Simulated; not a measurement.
Initial-state core-level shifts of neutral nobelium when its valence configuration changes from [Rn] 5f14 7s2. Calculated with a radial shooting solver on a logarithmic mesh with Libxc functionals: Dirac Kohn-Sham, BLYP, spin-unpolarised, spherical densities, point nucleus; open shells fill j = l - 1/2 first. Shifts are changes of the shell-averaged eigenvalues in eV (positive: less bound).

valence                2p       5s       5p       6p
5f14 6d1 7s1       -0.128   -0.121   -0.115   -0.088
5f12 6d2 7s2      -11.271  -11.839  -11.618   -6.112
5f11 6d2 7s2 7p1  -19.687  -20.493  -20.111  -11.164
5f14 6d2           -0.229   -0.214   -0.203   -0.146
5f14 7s1 7p1       -1.403   -1.397   -1.400   -1.418
5f14 7p2           -2.629   -2.619   -2.625   -2.652
5f14 6d0.5 7s1.5   -0.066   -0.063   -0.060   -0.047
5f12 6d1 7s2 7p1  -13.708  -14.260  -14.046   -8.444
5f14 6d1 7p1       -1.101   -1.091   -1.087   -1.072

Run times: 10 timed runs behind this took 0.25 to 0.4 s of wall time each (median 0.29 s), on one thread (processor not recorded).
